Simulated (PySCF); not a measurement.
## A single-point calculation

[Nd(CO)]3+ (singlet in the valence; each metal's 4f electrons, 3 of them, lie in its core potential, out of spins and levels). PySCF 2.14.0, RKS wB97X, Nd lcecp-1-SVP with ECP49, C def2-SVP, O def2-SVP; non-relativistic Hamiltonian with scalar-relativistic core potentials where named; density fitting; no spin-orbit coupling. Purpose: level wB97X.

```python
mol = gto.M(atom='''
Nd     0.00000     0.00000    -0.64018
C     -0.00000     0.00000     2.00725
O      0.00000    -0.00000     3.11863''',
    basis={'Nd': 'lcecp-1-SVP', 'C': 'def2-SVP', 'O': 'def2-SVP'},
    ecp={'Nd': 'lcecp-1-SVP'},
    charge=3, spin=0)
mf = dft.RKS(mol, xc='WB97X')
mf.grids.atom_grid = (75, 302)  # f atoms: unpruned, at least (60, 302)
mf = mf.density_fit()  # fitting sets: Nd AutoAux, C def2-universal-JKFIT, O def2-universal-JKFIT
mf.conv_tol = 1e-08; mf.max_cycle = 55
mf.kernel(dm0)  # dm0: converged density of the relaxed state
mf.nuc_grad_method().kernel()
```

Run from Python with OMP_NUM_THREADS=2; the lines above give its settings. Where DIIS fails, smearing, a level shift and second-order steps follow.
It took 1.8 s on 2 threads of Arm Neoverse V1, on a shared host, from an already converged density.

Question: Where do the frontier levels lie, over both spins?

Answer: HOMO -30.79 eV, LUMO -18.66 eV. The 4f levels lie in the core potential and are missing.

Question: What are the Mulliken charges and spins?

Answer: 
```tsv
atom	charge (e)	spin (e)
Nd1	2.702	0.000
C2	0.005	0.000
O3	0.294	0.000
```
The spin of the 4f electrons in the core isn't counted.

Question: What forces act on the atoms (eV/Å)?

Answer: 
```
Nd   0.00  0.00 -0.12
C    0.00  0.00  0.23
O    0.00  0.00 -0.11
```
Forces carry noise of the integration grid, about 0.01 to 0.03 eV/Å.

The geometry was relaxed with PBE0 (Nd lcecp-1-SVP with ECP49, C def2-SVP, O def2-SVP).

An lcecp potential fixes the number of 4f electrons, so in runs with it no electron can move into or out of that shell.
